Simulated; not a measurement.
C₂H₆O₂S₂W⁺, that is WO2(SMe)2 with one electron fewer. Total charge 1; doublet. Geometry r2SCAN-D4/def2-SVP, that of the neutral singlet; atoms count from 1.

```xyz
13

W    -1.509    0.585   -0.470
O    -2.930    1.334   -1.074
O    -1.850   -0.667    0.662
S    -0.257    2.209    0.651
C     0.743    1.171    1.794
H     0.087    0.544    2.412
H     1.303    1.867    2.433
H     1.456    0.544    1.242
S    -0.400   -0.378   -2.286
C     0.676   -1.613   -1.450
H     1.539   -1.120   -0.981
H     1.036   -2.294   -2.233
H     0.107   -2.181   -0.701
```

In the def2 sets W takes a core potential; there is no spin–orbit coupling.

Q: Estimate the Mulliken populations from the PBE0/def2-TZVP orbitals of the program.

A: 
| atom | charge (e) | spin (α − β) | d electrons |
| --- | --- | --- | --- |
| W1 | 1.17 | -0.23 | 3.76 |
| O2 | -0.35 | 0.02 | – |
| O3 | -0.39 | 0.05 | – |
| S4 | 0.03 | 0.56 | – |
| C5 | -0.36 | -0.02 | – |
| H6 | 0.23 | 0.02 | – |
| H7 | 0.21 | 0.00 | – |
| H8 | 0.18 | 0.02 | – |
| S9 | 0.03 | 0.56 | – |
| C10 | -0.37 | -0.02 | – |
| H11 | 0.19 | 0.02 | – |
| H12 | 0.21 | 0.00 | – |
| H13 | 0.22 | 0.01 | – |
Mulliken values depend strongly on the basis.

Q: Where does the spin sit?

A: Summed by element: W -0.23, O 0.06, S 1.12, C -0.03, H 0.08, of 1 unpaired in all. Largest on single atoms: S9 0.56, S4 0.56, W1 -0.23.

Q: And the Mayer bond orders between heavy atoms (over 0.3)?

A: W1–O2 2.11 (1.72 Å); W1–O3 2.07 (1.72 Å); W1–S4 1.09 (2.34 Å); W1–S9 1.08 (2.34 Å); S4–C5 0.97 (1.84 Å); S9–C10 0.97 (1.84 Å).
